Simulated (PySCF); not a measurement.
Acid–base and redox partners of c1ccncc1. All species are isolated molecules in the gas phase. One relaxed conformer stands for each flexible species; it need not be the lowest. Strings in code marks are SMILES.

Computed with PBE-D3(BJ)/def2-TZVP // PBE0-D4/def2-TZVP (PySCF). Delta-SCF ions had no search for a lower state. 

```
species                                                          HOMO (eV)  vertical electron affinity (Delta-SCF) (eV)
---------------------------------------------------------------  ---------  -------------------------------------------
proton added at C1 (`C1=CN=C[CH+]C1` (not the most basic site))     -11.60                                         7.33
proton added at C2 (`C1=CN=CC[CH+]1` (not the most basic site))     -11.66                                         6.96
proton added at C3 (`C1=CC[N+]C=C1` (not the most basic site))      -11.69                                         7.14
proton added at N4 (`c1cc[nH+]cc1`)                                 -12.47                                         4.94
```
